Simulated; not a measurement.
Values are calculated unless marked as measured or tabulated.
Fe9+, 17 electrons, occupied as [He] 2s2 2p(1/2: 2, 3/2: 3) 3s2 3p6 (not the ground configuration). Code: a radial shooting solver on a logarithmic mesh with Libxc functionals. Model: Dirac Kohn-Sham, relativistic LDA (MacDonald-Vosko exchange, VWN5 correlation), spin-unpolarised, spherical densities, finite nucleus; Fermi nuclear charge, rms radius 3.7377 fm.

Normalised radial functions P(r) = r R(r) (large component), r in bohr:

r,1s1/2,2s1/2,2p1/2
0.002422,0.6194,0.1927,0.0047
0.003417,0.8462,0.2630,0.0084
0.004781,1.1359,0.3526,0.0149
0.00669,1.5036,0.4657,0.0269
0.009437,1.9630,0.6052,0.0493
0.01321,2.4767,0.7568,0.0888
0.01863,3.0184,0.9056,0.1603
0.02607,3.4667,1.0006,0.2797
0.03648,3.6921,0.9752,0.4726
0.05145,3.5318,0.7289,0.7703
0.072,2.9169,0.1962,1.1614
0.1007,1.9665,-0.6056,1.5992
0.1421,0.9809,-1.4878,1.9521
0.1989,0.3349,-2.0146,2.0027
0.2805,0.0635,-1.8746,1.6274
0.3925,0.0058,-1.1844,0.9767
0.5493,0.0002,-0.4686,0.3889
0.7748,0.0000,-0.0965,0.0850
1.084,0.0000,-0.0090,0.0089
1.517,0.0000,-0.0003,0.0003
2.14,0.0000,0.0000,0.0000

1s1/2: eigenvalue -7254.5 eV, 0 radial nodes, <r> = 0.0586 bohr, 90 % of the charge inside 0.105 bohr. 2s1/2: eigenvalue -1078.2 eV, 1 radial node at r = 0.0789 bohr, <r> = 0.264 bohr, 90 % of the charge inside 0.408 bohr. 2p1/2: eigenvalue -973.47 eV, 0 radial nodes, <r> = 0.229 bohr, 90 % of the charge inside 0.375 bohr.

The calculation behind this took 0.04 s (wall time) on one thread (processor not recorded).
